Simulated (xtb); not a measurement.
xtb input (GFN2-xTB):

```bash
xtb mol.xyz --gfn 2 --sp --chrg 1 --uhf 1
```
mol.xyz:
```
15

N      1.81267979     1.38735792     0.21559423
C      1.51129192     0.20440755    -0.59614554
Ge     0.01007893    -0.80741868     0.20802107
C     -1.51923045     0.43154383     0.43230082
N     -1.84332572     1.06767278    -0.84810142
H      2.59485457     1.90762798    -0.16489171
H      1.02484709     2.02199506     0.25670404
H      1.27412101     0.41500438    -1.64793528
H      2.38302026    -0.45210745    -0.59459855
H      0.42997317    -1.36324733     1.58379970
H     -0.38838440    -1.96840911    -0.72544113
H     -2.37532676    -0.16421453     0.75338601
H     -1.29340178     1.12956900     1.24999575
H     -1.07033113     1.62171020    -1.19545799
H     -2.63974529     1.68854644    -0.76161653
```

Output:

```
           -------------------------------------------------
          |                Calculation Setup                |
           -------------------------------------------------

           -------------------------------------------------
          |                 G F N 2 - x T B                 |
           -------------------------------------------------

        Reference                      10.1021/acs.jctc.8b01176
      * Hamiltonian:
        H0-scaling (s, p, d)           1.850000    2.230000    2.230000
        zeta-weighting                 0.500000
      * Dispersion:
        s8                             2.700000
        a1                             0.520000
        a2                             5.000000
        s9                             5.000000
      * Repulsion:
        kExp                           1.500000    1.000000
        rExp                           1.000000
      * Coulomb:
        alpha                          2.000000
        third order                    shell-resolved
        anisotropic                    true
        a3                             3.000000
        a5                             4.000000
        cn-shift                       1.200000
        cn-exp                         4.000000
        max-rad                        5.000000

          ...................................................
          :                      SETUP                      :
          :.................................................:
          :  # basis functions                  36          :
          :  # atomic orbitals                  35          :
          :  # shells                           21          :
          :  # electrons                        31          :
          :  max. iterations                   250          :
          :  Hamiltonian                  GFN2-xTB          :
          :  restarted?                      false          :
          :  GBSA solvation                  false          :
          :  PC potential                    false          :
          :  electronic temp.          300.0000000     K    :
          :  accuracy                    1.0000000          :
          :  -> integral cutoff          0.2500000E+02      :
          :  -> integral neglect         0.1000000E-07      :
          :  -> SCF convergence          0.1000000E-05 Eh   :
          :  -> wf. convergence          0.1000000E-03 e    :
          :  Broyden damping             0.4000000          :
          :  net charge                          1          :
          :  unpaired electrons                  1          :
          ...................................................

 iter      E             dE          RMSdq      gap      omega  full diag
   1    -16.3665397 -0.163665E+02  0.474E+00    4.55       0.0  T
   2    -16.0551231  0.311417E+00  0.788E+00    9.13       1.0  T
   3    -16.7716150 -0.716492E+00  0.508E+00    8.23       1.0  T
   4    -16.7325269  0.390881E-01  0.567E+00    8.60       1.0  T
   5    -16.7151311  0.173958E-01  0.521E+00    8.71       1.0  T
   6    -16.7821281 -0.669971E-01  0.171E+00    8.14       1.0  T
   7    -16.6989084  0.832197E-01  0.524E+00    8.22       1.0  T
   8    -16.7533654 -0.544570E-01  0.352E+00    8.22       1.0  T
   9    -16.7623620 -0.899663E-02  0.180E+00    8.11       1.0  T
  10    -16.7723700 -0.100080E-01  0.139E+00    8.08       1.0  T
  11    -16.7944042 -0.220342E-01  0.284E-01    8.03       1.0  T
  12    -16.7950963 -0.692111E-03  0.263E-01    7.96       1.0  T
  13    -16.7946877  0.408580E-03  0.297E-01    7.93       1.0  T
  14    -16.7948997 -0.212009E-03  0.289E-01    7.93       1.0  T
  15    -16.7950229 -0.123227E-03  0.243E-01    7.94       1.0  T
  16    -16.7950507 -0.277998E-04  0.222E-01    7.94       1.0  T
  17    -16.7951121 -0.613738E-04  0.140E-01    7.95       1.0  T
  18    -16.7951287 -0.165476E-04  0.126E-01    7.96       1.0  T
  19    -16.7951581 -0.294587E-04  0.630E-02    7.97       1.0  T
  20    -16.7951678 -0.971174E-05  0.203E-02    7.98       1.3  T
  21    -16.7951690 -0.122144E-05  0.593E-03    7.98       4.4  T
  22    -16.7951691 -0.103176E-06  0.156E-03    7.98      16.6  T
  23    -16.7951692 -0.566965E-08  0.542E-04    7.98      47.6  T
  24    -16.7951692  0.660300E-09  0.937E-04    7.98      27.5  T

   *** convergence criteria satisfied after 24 iterations ***

         #    Occupation            Energy/Eh            Energy/eV
      -------------------------------------------------------------
         1        2.0000           -0.8371377             -22.7797
       ...           ...                  ...                  ...
        10        2.0000           -0.6724808             -18.2991
        11        2.0000           -0.6603383             -17.9687
        12        2.0000           -0.6084929             -16.5579
        13        2.0000           -0.6055015             -16.4765
        14        2.0000           -0.5966643             -16.2361
        15        1.5067           -0.5774887             -15.7143
        16        1.4933           -0.5774381             -15.7129 (HOMO)
        17                         -0.2841448              -7.7320 (LUMO)
        18                         -0.2785464              -7.5796
        19                         -0.2604953              -7.0884
        20                         -0.2309998              -6.2858
        21                         -0.2151297              -5.8540
       ...                                ...                  ...
        35                          1.0057293              27.3673
      -------------------------------------------------------------
                  HL-Gap            0.2932932 Eh            7.9809 eV
             Fermi-level           -0.5041274 Eh          -13.7180 eV

 SCC (total)                   0 d,  0 h,  0 min,  0.010 sec
 SCC setup                      ...        0 min,  0.000 sec (  0.923%)
 Dispersion                     ...        0 min,  0.000 sec (  0.595%)
 classical contributions        ...        0 min,  0.000 sec (  0.196%)
 integral evaluation            ...        0 min,  0.001 sec ( 11.668%)
 iterations                     ...        0 min,  0.007 sec ( 68.889%)
 molecular gradient             ...        0 min,  0.002 sec ( 17.033%)
 printout                       ...        0 min,  0.000 sec (  0.634%)

         :::::::::::::::::::::::::::::::::::::::::::::::::::::
         ::                     SUMMARY                     ::
         :::::::::::::::::::::::::::::::::::::::::::::::::::::
         :: total energy             -16.615027907728 Eh    ::
         :: gradient norm              0.072320346165 Eh/a0 ::
         :: HOMO-LUMO gap              7.980914956031 eV    ::
         ::.................................................::
         :: SCC energy               -16.795140633198 Eh    ::
         :: -> isotropic ES            0.086151923110 Eh    ::
         :: -> anisotropic ES         -0.001859057995 Eh    ::
         :: -> anisotropic XC          0.011597297025 Eh    ::
         :: -> dispersion             -0.007350801848 Eh    ::
         :: repulsion energy           0.180112725470 Eh    ::
         :: add. restraining           0.000000000000 Eh    ::
         :: total charge               0.999999999989 e     ::
         :::::::::::::::::::::::::::::::::::::::::::::::::::::

           -------------------------------------------------
          |                Property Printout                |
           -------------------------------------------------

    * Orbital Energies and Occupations

         #    Occupation            Energy/Eh            Energy/eV
      -------------------------------------------------------------
         1        2.0000           -0.8371377             -22.7797
       ...           ...                  ...                  ...
         4        2.0000           -0.7660425             -20.8451
         5        2.0000           -0.7550424             -20.5457
         6        2.0000           -0.7156627             -19.4742
         7        2.0000           -0.7141857             -19.4340
         8        2.0000           -0.7070778             -19.2406
         9        2.0000           -0.7053117             -19.1925
        10        2.0000           -0.6724808             -18.2991
        11        2.0000           -0.6603383             -17.9687
        12        2.0000           -0.6084929             -16.5579
        13        2.0000           -0.6055015             -16.4765
        14        2.0000           -0.5966643             -16.2361
        15        1.5067           -0.5774887             -15.7143
        16        1.4933           -0.5774381             -15.7129 (HOMO)
        17                         -0.2841448              -7.7320 (LUMO)
        18                         -0.2785464              -7.5796
        19                         -0.2604953              -7.0884
        20                         -0.2309998              -6.2858
        21                         -0.2151297              -5.8540
        22                         -0.1387734              -3.7762
        23                         -0.1060696              -2.8863
        24                         -0.0489545              -1.3321
        25                         -0.0447253              -1.2170
        26                         -0.0354600              -0.9649
        27                         -0.0207128              -0.5636
       ...                                ...                  ...
        35                          1.0057293              27.3673
      -------------------------------------------------------------
                  HL-Gap            0.2932932 Eh            7.9809 eV
             Fermi-level           -0.5041274 Eh          -13.7180 eV

     #   Z          covCN         q      C6AA      α(0)
     1   7 N        2.648    -0.212    25.614     7.517
     2   6 C        3.639    -0.042    21.710     6.701
     3  32 Ge       3.666     0.148   168.986    23.348
     4   6 C        3.639    -0.042    21.710     6.701
     5   7 N        2.648    -0.212    25.614     7.517
     6   1 H        0.860     0.210     1.056     1.610
     7   1 H        0.860     0.189     1.163     1.689
     8   1 H        0.923     0.108     1.714     2.047
     9   1 H        0.924     0.104     1.751     2.069
    10   1 H        0.926     0.069     2.098     2.265
    11   1 H        0.926     0.069     2.098     2.265
    12   1 H        0.924     0.104     1.751     2.069
    13   1 H        0.923     0.108     1.714     2.047
    14   1 H        0.860     0.189     1.163     1.689
    15   1 H        0.860     0.210     1.056     1.610

 Mol. C6AA /au·bohr⁶  :       1989.912967
 Mol. C8AA /au·bohr⁸  :      69704.796302
 Mol. α(0) /au        :         71.145503

Wiberg/Mayer (AO) data.
largest (>0.10) Wiberg bond orders for each atom

 ---------------------------------------------------------------------------
     #   Z sym  total        # sym  WBO       # sym  WBO       # sym  WBO
 ---------------------------------------------------------------------------
     1   7 N    3.072 --     2 C    1.098     7 H    0.946     6 H    0.932
     2   6 C    3.859 --     1 N    1.098     9 H    0.951     8 H    0.891
                             3 Ge   0.784
     3  32 Ge   3.399 --    11 H    0.801    10 H    0.801     2 C    0.784
                             4 C    0.784
     4   6 C    3.859 --     5 N    1.098    12 H    0.951    13 H    0.891
                             3 Ge   0.784
     5   7 N    3.072 --     4 C    1.098    14 H    0.946    15 H    0.932
     6   1 H    0.945 --     1 N    0.932
     7   1 H    0.963 --     1 N    0.946
     8   1 H    0.935 --     2 C    0.891
     9   1 H    0.986 --     2 C    0.951
    10   1 H    0.972 --     3 Ge   0.801
    11   1 H    0.972 --     3 Ge   0.801
Note: The following floating-point exceptions are signalling: IEEE_UNDERFLOW_FLAG IEEE_DENORMAL
normal termination of xtb
    12   1 H    0.986 --     4 C    0.951
    13   1 H    0.935 --     4 C    0.891
    14   1 H    0.963 --     5 N    0.946
    15   1 H    0.945 --     5 N    0.932
 ---------------------------------------------------------------------------

Topologies differ in total number of bonds
Writing topology from bond orders to xtbtopo.mol

molecular dipole:
                 x           y           z       tot (Debye)
 q only:       -0.015       1.233      -0.318
   full:       -0.024       1.883      -0.485       4.942
molecular quadrupole (traceless):
                xx          xy          yy          xz          yz          zz
 q only:        5.057      -0.508       1.888      -2.096      -2.467      -6.945
  q+dip:        4.900      -1.072       3.156      -4.204      -3.154      -8.056
   full:        5.597      -1.277       3.133      -5.033      -3.345      -8.730

           -------------------------------------------------
          | TOTAL ENERGY              -16.615027907728 Eh   |
          | GRADIENT NORM               0.072320346165 Eh/α |
          | HOMO-LUMO GAP               7.980914956031 eV   |
           -------------------------------------------------

------------------------------------------------------------------------
------------------------------------------------------------------------
 total:
 SCF:
```
